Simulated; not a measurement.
System: InF3, net charge 0, triplet state. SMILES of the parent species: [In]([F])([F])[F]
Geometry: optimised at B3LYP-D3(BJ)/def2-TZVP.

Dipole moments at this geometry, in debye (magnitudes). The program doubts the CCSD(T) state (other_roots).

```tsv
level	program	dipole (D)
SVWN5/def2-TZVPD	unnamed code	3.23
HSE06/def2-TZVPD	unnamed code	3.49
CAM-B3LYP/def2-TZVPD	unnamed code	3.60
wB97M-V/def2-TZVPD	unnamed code	3.48
wB97X-V/def2-TZVPD	unnamed code	3.54
CCSD(T)/def2-SVPD	unnamed code	3.57
```
